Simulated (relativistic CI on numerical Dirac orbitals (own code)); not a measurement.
Method of calculation: Dirac-Coulomb-Breit CI, KLI orbitals optimised for each configuration, QED by a radiative potential, unscaled Slater integrals (own radial code, finite nucleus).

The strongest absorption lines from the ground level of an ion, among the configurations computed and to levels below about 288 eV (vacuum wavelength in Å, gf): 53.893 (4.2), 56.749 (7.5), 69.417 (15), 71.623 (1.4), 73.936 (2.4), 75.644 (1.9), 85.937 (1.8), 88.048 (1.5).

(1) Which ion is it?
A. Es²⁹⁺
B. Bk²⁷⁺
C. Bk²⁵⁺
D. Md³¹⁺

Results:

(1) B. Bk²⁷⁺ has 70 electrons and the ground level 5s²5p⁶5d² ³F2; the strongest line goes to 5s²5p⁶5d5f ³G°3. The pattern of lines fixes the number of electrons, and along that sequence the line energies rise steadily with the charge (about as its square where n changes within one kind of shell, about linearly where n is kept but much faster in heavy ions where fine structure, which grows about as Z⁴, sets the gap, and irregularly where shells cross), which fixes Z. Configurations outside the model, such as inner-shell arrays, can give stronger lines. At this charge energies of transitions that change n are usually good to better than 1 %, and those within a shell (Δn = 0) to a few per cent. Terms inside the open d or f shell come out 10 to 20 % too wide with unscaled integrals.

LS names give the leading component of a level, which can be under half, so a name can repeat, a term be missing and a line seem to break the LS rules.

Cost: the calculation behind this needed 1.6 s of wall time on one thread of Arm Neoverse V2. The host was shared, so the time is rough.
